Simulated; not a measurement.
`OC[CH2][InH2]` + HBr → `[Br][InH2]` + `CCO` at 298.15 K and 1 bar (ligand exchange at the In–C bond).

Program: an electronic-structure code. Geometries: PBE0-D4/def2-TZVP. ΔE: electronic, gas phase. CBS: MP2 limit from def2 TZ/QZ plus the TZ coupled-cluster correction, frozen cores. def2 core potentials past Kr. For Br, In outer-core shells are correlated without core-valence functions, which leaves a few kJ/mol of doubt a bond. Scalar relativity is left out up to krypton. One conformer a species, not always the lowest. Close contacts that the SMILES don't draw, and that count in the energies: In···O 2.48 Å in `OC[CH2][InH2]`.

| species | CCSD(T)/CBS energy (Eh) | H − E (kJ/mol) | S (J/(mol·K)) |
| --- | --- | --- | --- |
| `OC[CH2][InH2]` | -345.27060 | 234.2 | 338.5 |
| HBr | -2573.91920 | 24.6 | 198.6 |
| `[Br][InH2]` | -2764.36342 | 45.9 | 287.5 |
| `CCO` | -154.88256 | 224.2 | 269.4 |

H − E and S are ideal-gas, rigid-rotor, harmonic terms from PBE0-D4/def2-TZVP, for one conformer and one mirror image of each species. 1 Eh = 2625.50 kJ/mol, R = 8.31446 J/(mol·K).

By hand: ΔE, ΔH, ΔS and ΔG.

ΔE = (-2764.36342) + (-154.88256) − (-345.27060) − (-2573.91920) = -0.05618 Eh = -147.5 kJ/mol. Δ(H − E) = 45.9 + 224.2 − 234.2 − 24.6 = 11.3, so ΔH = -136.2 kJ/mol. ΔS = 287.5 + 269.4 − 338.5 − 198.6 = 19.8 J/(mol·K). ΔG = -136.2 − 298.15 × (19.8)/1000 = -142.1 kJ/mol.

By hand: the equilibrium constant, and the temperature at which ΔG would vanish if ΔH and ΔS stayed fixed.

log₁₀ K = −ΔG/(RT ln 10) = 24.9. ΔH and −TΔS have one sign here, so there is no such temperature.

ΔH outweighs TΔS. A doubt of 5 kJ/mol in ΔE shifts log₁₀ K by 0.9 here. Other conformers and mirror images would add mixing entropy, several J/(mol·K) or more a flexible species. These are equilibria of isolated gas molecules and say nothing of rates. Largest T1 diagnostic: 0.013 (customary marks: 0.02 for closed shells, 0.045 for open ones).

Wall times of runs on species here (2 to 11 atoms): PBE0-D4/def2-TZVP relaxation (4 runs), 2.5 to 39 s each; PBE0-D4/def2-TZVP vibrational analysis (4 runs), 3.5 s to 2.3 min each. They ran on 2 to 4 threads of various AMD EPYC, Arm Neoverse and Intel Xeon processors (where recorded). Some hosts were shared, and the program was a development build.
